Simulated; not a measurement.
Species: AgF, charge 1, doublet. AgF+ (parent SMILES [F][Ag], doublet).
B3LYP-D3(BJ)/def2-TZVP minimum from the program:
```
Ag
F 1 1.9714
```
Charge +1, spin multiplicity 2.

Total energies in def2-TZVPP, 17 correlated electrons, 5 frozen orbitals. Radicals and triplets start from unrestricted determinants; spin-orbit coupling is neglected. Correlated methods leave the cores frozen (noble-gas shells, and filled d and f shells in the p block). Past Kr the def2 sets carry scalar-relativistic core potentials. The determinant of AgF+ (parent SMILES [F][Ag], doublet) is a saddle point of the SCF energy; a lower one exists at -245.26732 Eh, so the HF row isn't the lowest HF energy. The spin of AgF+ (parent SMILES [F][Ag], doublet) was assumed, and the determinant was chosen because it gives the lowest CCSD(T) energy of those compared, not the lowest HF energy.

```tsv
method	program	energy (Eh)	minus CCSDT(Q) (mEh)
HF	unnamed code	-245.26157	576.37
MP2	unnamed code	-245.82808	9.86
CCSD	unnamed code	-245.82032	17.61
CCSD(T)	unnamed code	-245.83716	0.78
CCSDT(Q)	unnamed code	-245.83794	0.00
```

Rough core times of the program's runs on a shared machine: CCSD(T) 50 s, CCSDT(Q) 20 min.
